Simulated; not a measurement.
System: SeCl, charge 1, singlet. This is an excited state: with 12 valence electrons the ion resembles O2 and SO, whose ground states are triplets. No result for the triplet is given here. SeCl+ (SMILES Cl[Se+]).
B3LYP-D3(BJ)/def2-TZVP minimum from the program:
```
Se
Cl 1 2.0423
```
Charge +1, spin multiplicity 1.

Total energies in def2-QZVPP, 12 correlated electrons, 19 frozen orbitals. UHF or UKS for unpaired electrons; spin-orbit terms are left out. Cores are frozen in correlated methods (noble-gas shells, and filled d and f shells in the p block). No relativity. The T1 diagnostic of ClSe+ (Cl[Se+], singlet) is 0.028. The restricted determinant of ClSe+ (Cl[Se+], singlet) is unstable towards broken spin symmetry in at least one set run. The singlet was assumed, and the HF state is the lowest restricted solution found; a broken-symmetry one lies lower, at -2859.0795 Eh. The restricted determinant fills one of two degenerate π* orbitals, so it describes this singlet poorly. In the CCSDT step the largest double amplitude is 0.58 and the equations may have other roots, so CCSDT(Q) is no safe reference here and the last column shows only how far the methods disagree.

| method | program | energy (Eh) | minus CCSDT(Q) (mEh) |
|---|---|---|---|
| HF | unnamed code | -2859.02625 | 406.16 |
| MP2 | unnamed code | -2859.37145 | 60.96 |
| CCSD | unnamed code | -2859.39959 | 32.82 |
| CCSD(T) | unnamed code | -2859.42208 | 10.33 |
| CCSDT(Q) | unnamed code | -2859.43241 | 0.00 |

Rough core times of the program's runs on a shared machine: CCSD(T) 60 s, CCSDT(Q) 20 min.
